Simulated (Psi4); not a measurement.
## Nuclear repulsion and electron count by hand

System: HCl$_{3}$Si, singlet, geometry from GFN2-xTB. Level: TPSS/3-21G (Psi4). Sums are taken with unrounded values, so a last digit can differ.

Coordinates (Å):

```
atom         x         y         z
----  --------  --------  --------
Si1    0.02863  -0.01628   0.49107
Cl2   -1.24158  -1.43679  -0.14882
Cl3   -0.64010   1.79232  -0.07685
Cl4    1.85145  -0.33834  -0.29276
H5     0.11303  -0.06425   1.93844
```

Question: Work out the nuclear repulsion energy and the numbers of alpha and beta electrons.

Answer: In atomic units each pair adds Z_i Z_j / r_ij, with r in bohr (1 bohr = 0.529177 Å).
| pair | r (Å) | r (bohr) | Z_i Z_j | term (Eh) |
|---|---|---|---|---|
| Si1-Cl2 | 2.0102 | 3.7987 | 238 | 62.6536 |
| Si1-Cl3 | 2.0102 | 3.7987 | 238 | 62.6536 |
| Si1-Cl4 | 2.0102 | 3.7987 | 238 | 62.6536 |
| Si1-H5 | 1.4506 | 2.7413 | 14 | 5.1071 |
| Cl2-Cl3 | 3.2854 | 6.2086 | 289 | 46.5484 |
| Cl2-Cl4 | 3.2854 | 6.2086 | 289 | 46.5484 |
| Cl2-H5 | 2.8417 | 5.3701 | 17 | 3.1657 |
| Cl3-Cl4 | 3.2854 | 6.2086 | 289 | 46.5484 |
| Cl3-H5 | 2.8417 | 5.3701 | 17 | 3.1657 |
| Cl4-H5 | 2.8417 | 5.3701 | 17 | 3.1657 |
The sum is 342.2102 Eh; Psi4 gives 342.2102 Eh. The atomic numbers add up to 66, so at charge +0 there are 66 electrons; multiplicity 1 means 0 unpaired, so 33 alpha and 33 beta.
